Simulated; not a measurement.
`C[Si]1(F)CCO1` + HCl → `F[Si]1(Cl)CCO1` + CH₄  (ligand exchange at the Si–C bond)

Program: an electronic-structure code. Geometries: PBE0-D4/def2-TZVP. ΔE: electronic, gas phase. CBS: MP2 limit from def2 TZ/QZ plus the TZ coupled-cluster correction, frozen cores. This one scheme is used for every species.

```json
{"species": "`C[Si]1(F)CCO1`", "CCSD(T)/CBS(def2) energy (Eh)": "-582.52922"}
{"species": "HCl", "CCSD(T)/CBS(def2) energy (Eh)": "-460.38127"}
{"species": "`F[Si]1(Cl)CCO1`", "CCSD(T)/CBS(def2) energy (Eh)": "-1002.48744"}
{"species": "CH₄", "CCSD(T)/CBS(def2) energy (Eh)": "-40.46206"}
```

(1) Work out ΔE.

Largest T1 diagnostic among the species: 0.011.

## Answers

(1) ΔE = (-1002.48744) + (-40.46206) − (-582.52922) − (-460.38127) = -0.03901 Eh = -24.5 kcal/mol.

In def2-TZVPP, CCSD(T) changes the Hartree–Fock value by +2.2 kcal/mol (the triples alone add −0.1 kcal/mol) and MP2 changes it by +0.9 kcal/mol.

Wall-clock times of runs on species here: PBE0-D4/def2-TZVP relaxation (4 runs), 0.65 to 14 s each. They ran on 2 to 4 threads of AMD EPYC 7R13 or AMD EPYC 9R45 (where recorded), plus one NVIDIA H100 GPU for one of the runs. Some shared hosts and GPUs; development build.
